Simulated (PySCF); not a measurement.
PySCF input (M06-2X/def2-TZVPD):

```python
from pyscf import gto, scf, dft

mol = gto.M(
    atom='''
    Ge   -0.00000000   -0.00000000   -0.04826073
    H     0.00000000    0.00000000    1.54434333
    ''',
    basis='def2-tzvpd',
    charge=1,
    spin=0,
    verbose=4,
)

mf = dft.RKS(mol, xc='m062x').density_fit(auxbasis='def2-universal-jkfit')
mf.grids.level = 4
mf.conv_tol = 1e-9
mf.max_cycle = 100
mf.max_memory = 1500
mf.kernel()
if not mf.converged:
    mf = mf.newton()
    mf.kernel(mf.make_rdm1())
mf.analyze()
```

Output:

```
PySCF version 2.14.0

[INPUT] verbose = 4
[INPUT] num. atoms = 2
[INPUT] num. electrons = 32
[INPUT] charge = 1
[INPUT] spin (= nelec alpha-beta = 2S) = 0
[INPUT] symmetry False subgroup None
[INPUT] Mole.unit = angstrom
[INPUT] Symbol           X                Y                Z      unit          X                Y                Z       unit  Magmom
[INPUT]  1 Ge     0.000000000000   0.000000000000  -0.048260730000 AA    0.000000000000   0.000000000000  -0.091199562272 Bohr   0.0
[INPUT]  2 H      0.000000000000   0.000000000000   1.544343330000 AA    0.000000000000   0.000000000000   2.918385935999 Bohr   0.0

nuclear repulsion = 10.6326934451241
number of shells = 23
number of NR pGTOs = 117
number of NR cGTOs = 63
basis = def2-tzvpd
ecp = {}

******** <class 'pyscf.df.df_jk.DFRKS'> ********
method = DFRKS
initial guess = minao
damping factor = 0
level_shift factor = 0
DIIS = <class 'pyscf.scf.diis.CDIIS'>
diis_start_cycle = 1
diis_space = 8
diis_damp = 0
SCF conv_tol = 1e-09
SCF conv_tol_grad = None
SCF max_cycles = 100
direct_scf = False
XC library pyscf.dft.libxc version 7.1.2
    S. Lehtola, C. Steigemann, M. J. T. Oliveira, and M. A. L. Marques,  SoftwareX 7, 1–5 (2018)
XC functionals = m062x
    Y. Zhao and D. G. Truhlar,  Theor. Chem. Acc. 120, 215 (2008)
    Y. Zhao and D. G. Truhlar,  Theor. Chem. Acc. 120, 215 (2008)
radial grids:
    Treutler-Ahlrichs [JCP 102, 346 (1995); DOI:10.1063/1.469408] (M4) radial grids

becke partition: Becke, JCP 88, 2547 (1988); DOI:10.1063/1.454033
pruning grids: <function nwchem_prune>
grids dens level: 4
symmetrized grids: False
atomic radii adjust function: <function treutler_atomic_radii_adjust>
small_rho_cutoff = 0
Set gradient conv threshold to 3.16228e-05
Initial guess from minao.
tot grids = 45896
******** <class 'pyscf.df.df.DF'> ********
auxbasis = def2-universal-jkfit
init E= -2076.7301166766
  HOMO = -0.258053274327138  LUMO = -0.103811797745809  gap/eV = 4.19712
cycle= 1 E= -2077.20811217999  delta_E= -0.478  |g|= 0.442  |ddm|= 1.25
  HOMO = -0.619773704933813  LUMO = -0.385218365147228  gap/eV = 6.38258
cycle= 2 E= -2077.23513844087  delta_E= -0.027  |g|= 0.422  |ddm|= 0.79
  HOMO = -0.601021318458179  LUMO = -0.354529388434624  gap/eV = 6.70739
cycle= 3 E= -2077.24739594353  delta_E= -0.0123  |g|= 0.0204  |ddm|= 0.245
  HOMO = -0.590715834519048  LUMO = -0.337971611985304  gap/eV = 6.87752
cycle= 4 E= -2077.24754186117  delta_E= -0.000146  |g|= 0.00411  |ddm|= 0.0945
  HOMO = -0.589851099322159  LUMO = -0.337502571215875  gap/eV = 6.86675
cycle= 5 E= -2077.24754766035  delta_E= -5.8e-06  |g|= 0.000635  |ddm|= 0.0129
  HOMO = -0.590023986184435  LUMO = -0.337531739939314  gap/eV = 6.87066
cycle= 6 E= -2077.24754782752  delta_E= -1.67e-07  |g|= 0.000121  |ddm|= 0.00094
  HOMO = -0.590036226353553  LUMO = -0.337546555641171  gap/eV = 6.87059
cycle= 7 E= -2077.24754783264  delta_E= -5.12e-09  |g|= 1.07e-05  |ddm|= 0.000256
  HOMO = -0.590035497367928  LUMO = -0.337548140695351  gap/eV = 6.87053
cycle= 8 E= -2077.24754783269  delta_E= -5.18e-11  |g|= 1.11e-06  |ddm|= 3.81e-05
  HOMO = -0.590035665694819  LUMO = -0.337548105648543  gap/eV = 6.87054
Extra cycle  E= -2077.2475478327  delta_E= -7.28e-12  |g|= 5.92e-07  |ddm|= 3.58e-06
converged SCF energy = -2077.2475478327
**** SCF Summaries ****
Total Energy =                       -2077.247547832699183
Nuclear Repulsion Energy =              10.632693445124083
One-electron Energy =                -2905.787471194724276
Two-electron Energy =                  817.907229916901088
Two-electron Coulomb Energy =          897.072574433066507
DFT Exchange-Correlation Energy =      -79.165344516165419
HOMO-LUMO gap [eV] =                     6.870536461667125
**** MO energy ****
MO #1   energy= -401.363348754991  occ= 2
MO #2   energy= -50.8708649776972  occ= 2
MO #3   energy= -45.3950541521548  occ= 2
MO #4   energy= -45.3950541521547  occ= 2
MO #5   energy= -45.391179770626   occ= 2
MO #6   energy= -6.83512938742586  occ= 2
MO #7   energy= -4.99986286364609  occ= 2
MO #8   energy= -4.99986286364609  occ= 2
MO #9   energy= -4.98610315655118  occ= 2
MO #10  energy= -1.74023365044439  occ= 2
MO #11  energy= -1.74023358303045  occ= 2
MO #12  energy= -1.72646039156232  occ= 2
MO #13  energy= -1.72646039156231  occ= 2
MO #14  energy= -1.7237805898178   occ= 2
MO #15  energy= -0.829349002778645 occ= 2
MO #16  energy= -0.590035665694819 occ= 2
MO #17  energy= -0.337548105648543 occ= 0
MO #18  energy= -0.337548105648537 occ= 0
MO #19  energy= -0.156870077233918 occ= 0
MO #20  energy= -0.134270790751089 occ= 0
MO #21  energy= -0.0824027967214161 occ= 0
MO #22  energy= -0.0823916253591347 occ= 0
MO #23  energy= -0.0821187149938738 occ= 0
MO #24  energy= -0.0821187149938703 occ= 0
MO #25  energy= -0.0301367635833873 occ= 0
MO #26  energy= 0.0049998911587199 occ= 0
MO #27  energy= 0.0611069763791486 occ= 0
MO #28  energy= 0.0611069763791558 occ= 0
MO #29  energy= 0.118250205917669  occ= 0
MO #30  energy= 0.118250205917677  occ= 0
MO #31  energy= 0.123775567991594  occ= 0
MO #32  energy= 0.123789038834293  occ= 0
MO #33  energy= 0.159821901627414  occ= 0
MO #34  energy= 0.165284204871671  occ= 0
MO #35  energy= 0.165284204871677  occ= 0
MO #36  energy= 0.208226645221012  occ= 0
MO #37  energy= 0.355437369034279  occ= 0
MO #38  energy= 0.41754192923105   occ= 0
MO #39  energy= 0.764016555236713  occ= 0
MO #40  energy= 0.764016555236714  occ= 0
MO #41  energy= 0.767767624017168  occ= 0
MO #42  energy= 0.767767624017175  occ= 0
MO #43  energy= 0.769814116207044  occ= 0
MO #44  energy= 0.769814604624384  occ= 0
MO #45  energy= 0.792022670321748  occ= 0
MO #46  energy= 0.792026426361896  occ= 0
MO #47  energy= 0.830085007868576  occ= 0
MO #48  energy= 0.83008500786858   occ= 0
MO #49  energy= 0.853195605507476  occ= 0
MO #50  energy= 0.991815973258623  occ= 0
MO #51  energy= 1.59285445024623   occ= 0
MO #52  energy= 1.59285445024624   occ= 0
MO #53  energy= 2.04944751316101   occ= 0
MO #54  energy= 2.35975968897495   occ= 0
MO #55  energy= 2.4450752530217    occ= 0
MO #56  energy= 2.44507557428934   occ= 0
MO #57  energy= 2.49795766160791   occ= 0
MO #58  energy= 2.49795766160799   occ= 0
MO #59  energy= 2.62534622170744   occ= 0
MO #60  energy= 3.48321252661981   occ= 0
MO #61  energy= 3.48321252661983   occ= 0
MO #62  energy= 3.89758986789608   occ= 0
MO #63  energy= 4.97388356431926   occ= 0
 ** Mulliken pop on meta-lowdin orthogonal AOs  **
 ** Mulliken pop  **
pop of  0 Ge 1s           1.99998
pop of  0 Ge 2s           1.99966
pop of  0 Ge 3s           1.99860
pop of  0 Ge 4s           1.86611
pop of  0 Ge 5s           0.00484
pop of  0 Ge 6s           0.00192
pop of  0 Ge 7s           0.00031
pop of  0 Ge 2px          1.99996
pop of  0 Ge 2py          1.99996
pop of  0 Ge 2pz          1.99996
pop of  0 Ge 3px          1.99979
pop of  0 Ge 3py          1.99979
pop of  0 Ge 3pz          1.99989
pop of  0 Ge 4px          0.00009
pop of  0 Ge 4py          0.00009
pop of  0 Ge 4pz          1.08271
pop of  0 Ge 5px          0.00008
pop of  0 Ge 5py          0.00008
pop of  0 Ge 5pz          0.01364
pop of  0 Ge 6px          0.00010
pop of  0 Ge 6py          0.00010
pop of  0 Ge 6pz          0.00082
pop of  0 Ge 3dxy         1.99999
pop of  0 Ge 3dyz         1.99995
pop of  0 Ge 3dz^2        1.99976
pop of  0 Ge 3dxz         1.99995
pop of  0 Ge 3dx2-y2      1.99999
pop of  0 Ge 4dxy         0.00000
pop of  0 Ge 4dyz         0.00001
pop of  0 Ge 4dz^2        0.00812
pop of  0 Ge 4dxz         0.00001
pop of  0 Ge 4dx2-y2      0.00000
pop of  0 Ge 5dxy         0.00000
pop of  0 Ge 5dyz         0.00001
pop of  0 Ge 5dz^2        0.00484
pop of  0 Ge 5dxz         0.00001
pop of  0 Ge 5dx2-y2      0.00000
pop of  0 Ge 6dxy         0.00000
pop of  0 Ge 6dyz         0.00000
pop of  0 Ge 6dz^2        0.00008
pop of  0 Ge 6dxz         0.00000
pop of  0 Ge 6dx2-y2      0.00000
pop of  0 Ge 7dxy         0.00000
pop of  0 Ge 7dyz         0.00001
pop of  0 Ge 7dz^2        0.00010
pop of  0 Ge 7dxz         0.00001
pop of  0 Ge 7dx2-y2      0.00000
pop of  0 Ge 4f-3         0.00000
pop of  0 Ge 4f-2         0.00001
pop of  0 Ge 4f-1         0.00001
pop of  0 Ge 4f+0         0.00026
pop of  0 Ge 4f+1         0.00001
pop of  0 Ge 4f+2         0.00001
pop of  0 Ge 4f+3         0.00000
pop of  1 H 1s            1.00473
pop of  1 H 2s            0.00738
pop of  1 H 3s            0.00071
pop of  1 H 2px           0.00000
pop of  1 H 2py           0.00000
pop of  1 H 2pz           0.00553
pop of  1 H 3px           0.00000
pop of  1 H 3py           0.00000
pop of  1 H 3pz           0.00006
 ** Mulliken atomic charges  **
charge of    0Ge =      1.01841
charge of    1H =     -0.01841

WARN: System has nonzero charge 1; the dipole moment is origin-dependent.
Location of origin: [0. 0. 0.]

Dipole moment(X, Y, Z, Debye): -0.00000, -0.00000,  0.41313
```
